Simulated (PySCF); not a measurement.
Isomers of [C8H13NP]+.

All values: PBE0/pcSseg-1 (PySCF) at GFN2-xTB geometries, gas phase, one conformer each.

(1) Rank by HOMO energy, highest first.
A. `[CH3:1][C@@H:2]1[C@H:3]([CH3:4])[P@@H+:5]1[n:6]1[cH:7][cH:8][cH:9][cH:10]1` (charge +1) with C3–P5–N6–C7 64°
B. `[CH3:1][CH2:2][P@H+:3]([CH3:4])[c:5]1[cH:6][cH:7][n:8][cH:9][cH:10]1` (charge +1) with C1–C2–P3–C4 -176°, C2–P3–C5–C6 -115°
C. `[CH3:1][CH2:2][P@@H+:3]([CH3:4])[c:5]1[cH:6][cH:7][cH:8][cH:9][n:10]1` (charge +1) with C1–C2–P3–C4 178°, C2–P3–C5–C6 120°
D. `[CH3:1][CH2:2][P@H+:3]([CH3:4])[c:5]1[cH:6][cH:7][cH:8][n:9][cH:10]1` (charge +1) with C1–C2–P3–C4 -175°, C2–P3–C5–C6 62°

(2) Rank by the lowest Hirshfeld charge on any atom, highest value first.
A. `[CH3:1][CH2:2][P@@H+:3]([CH3:4])[c:5]1[cH:6][cH:7][cH:8][cH:9][n:10]1` (charge +1) with C1–C2–P3–C4 178°, C2–P3–C5–C6 120°
B. `[CH3:1][C@@H:2]1[C@H:3]([CH3:4])[P@@H+:5]1[n:6]1[cH:7][cH:8][cH:9][cH:10]1` (charge +1) with C3–P5–N6–C7 64°
C. `[CH3:1][CH2:2][P@H+:3]([CH3:4])[c:5]1[cH:6][cH:7][n:8][cH:9][cH:10]1` (charge +1) with C1–C2–P3–C4 -176°, C2–P3–C5–C6 -115°

Results:

(1) A (-10.59 eV), B (-11.15 eV), D (-11.27 eV), C (-11.95 eV).

(2) B (-0.096 e), C (-0.118 e), A (-0.130 e).

All values together:

```csv
SMILES,HOMO (eV),LUMO (eV),lowest IAO charge (e),highest IAO charge (e),lowest Hirshfeld charge (e),highest Hirshfeld charge (e)
CC[P@H+](C)c1cccnc1,-11.27,-5.47,-0.638 (C),+1.071 (P),-0.126 (N),+0.472 (P)
CC[P@H+](C)c1ccncc1,-11.15,-5.62,-0.637 (C),+1.069 (P),-0.118 (C),+0.476 (P)
CC[P@@H+](C)c1ccccn1,-11.95,-5.44,-0.636 (C),+1.077 (P),-0.130 (N),+0.464 (P)
C[C@@H]1[C@H](C)[P@@H+]1n1cccc1,-10.59,-5.06,-0.426 (C),+1.036 (P),-0.096 (C),+0.466 (P)
```

Conformers: `[CH3:1][CH2:2][P@H+:3]([CH3:4])[c:5]1[cH:6][cH:7][cH:8][n:9][cH:10]1` (charge +1) with C1–C2–P3–C4 -175°, C2–P3–C5–C6 62°; `[CH3:1][CH2:2][P@H+:3]([CH3:4])[c:5]1[cH:6][cH:7][n:8][cH:9][cH:10]1` (charge +1) with C1–C2–P3–C4 -176°, C2–P3–C5–C6 -115°; `[CH3:1][CH2:2][P@@H+:3]([CH3:4])[c:5]1[cH:6][cH:7][cH:8][cH:9][n:10]1` (charge +1) with C1–C2–P3–C4 178°, C2–P3–C5–C6 120°; `[CH3:1][C@@H:2]1[C@H:3]([CH3:4])[P@@H+:5]1[n:6]1[cH:7][cH:8][cH:9][cH:10]1` (charge +1) with C3–P5–N6–C7 64°.

Run times: 4 timed runs behind this (PBE0/pcSseg-1 NMR shielding; inputs of 23 atoms) took 28 s to 2.3 min of wall time each, on one thread of AMD EPYC 9R45 or Arm Neoverse V2 (where recorded). Some hosts were shared, so the times are rough.
